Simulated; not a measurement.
Reactions of CH₇BSn, SMILES `[BH2][SnH2][CH3]`.

Program: an electronic-structure code. Geometries: PBE0-D4/def2-TZVP. ΔE: electronic, gas phase. CCSD(T)/CBS adds triple-zeta CCSD(T) − MP2 to the extrapolated MP2 energy (def2 sets, frozen cores). This one scheme is used for every species. DFT in def2-TZVPP. B3LYP here is the variant with VWN-RPA as its local correlation; programs differ in this. def2 core potentials past Kr. For Cd, Ge, Sn outer-core shells are correlated without core-valence functions, which leaves a few kJ/mol of doubt a bond. Scalar relativity is left out up to krypton. Each species was taken in one conformer, which may not be the lowest. Close contacts that the SMILES don't draw, and that count in the energies: Cl···B 2.18 Å in `B[SiH](N)Cl`.

| reaction | B3LYP-D4 (kcal/mol) | MP2/CBS(def2) (kcal/mol) | ωB97X-V (kcal/mol) | B2PLYP (kcal/mol) | CCSD(T)/CBS(def2) (kcal/mol) |
| --- | --- | --- | --- | --- | --- |
| `[BH2][SnH2][CH3]` + `[SiH3]N[SiH2]Cl` → `BN([SiH3])[SiH2]Cl` + `[CH3][SnH3]` | -33.5 | -32.5 | -32.7 | -32.8 | -31.9 |
| `[BH2][SnH2][CH3]` + `C[CH2][Cd][NH2]` → `[BH2][SnH2][NH2]` + `C[CH2][Cd][CH3]` | 1.3 | 1.8 | 1.3 | 1.4 | 1.8 |
| `[BH2][SnH2][CH3]` + `O[Si]1(S)CO1` → `[BH2][SnH2][OH]` + `C[Si]1(S)CO1` | 13.9 | 15.3 | 13.9 | 14.6 | 14.9 |
| `[BH2][SnH2][CH3]` + `C[CH2][GeH2][CH3]` → `B[CH2][GeH2][CH3]` + `[CH3][SnH2][CH3]` | -17.7 | -19.9 | -17.1 | -18.2 | -18.2 |
| `[BH2][SnH2][CH3]` + `OBOBF` → `[BH2][SnH2][BH]F` + `COBO` | 50.7 | 54.5 | 50.3 | 51.7 | 52.2 |
| `[BH2][SnH2][CH3]` + `NCC[CH2][AlH2]` → `[CH3][SnH2][CH2][AlH2]` + `BCCN` | -16.0 | -18.7 | -15.6 | -16.9 | -17.2 |
| `[BH2][SnH2][CH3]` + `C=N` → `C=[N][SnH2][CH3]` + BH₃ | -2.0 | -3.2 | -1.3 | -2.1 | -1.4 |
| `[BH2][SnH2][CH3]` + `N=C=O` → `[CH3][SnH2][N]=C=O` + BH₃ | -15.7 | -17.7 | -16.3 | -16.6 | -16.1 |
| `[BH2][SnH2][CH3]` + `[CH3][GeH]([CH3])[SiH3]` → `[CH3][SnH2][BH][SiH3]` + `[CH3][GeH2][CH3]` | 5.4 | 5.8 | 5.1 | 5.6 | 4.9 |
| `[BH2][SnH2][CH3]` + `C[SiH](N)Cl` → `B[SiH](N)Cl` + `[CH3][SnH2][CH3]` | 8.8 | 8.8 | 9.5 | 9.3 | 9.4 |

Largest T1 diagnostic: 0.018, for `N=C=O`.

Wall-clock times of runs on species here (4 to 15 atoms): PBE0-D4/def2-TZVPP single point (29 runs), 0.45 to 5.5 s each on 2 to 4 threads, plus one NVIDIA H100 GPU for one of the runs; PBE0-D4/def2-TZVP vibrational analysis (21 runs), 3.5 s to 4.2 min each on 2 to 4 threads, plus one NVIDIA H100 GPU for 2 of the runs. They ran on various AMD EPYC, Arm Neoverse and Intel Xeon processors (where recorded). Some hosts and some GPUs were shared with other jobs. The program was a development build.
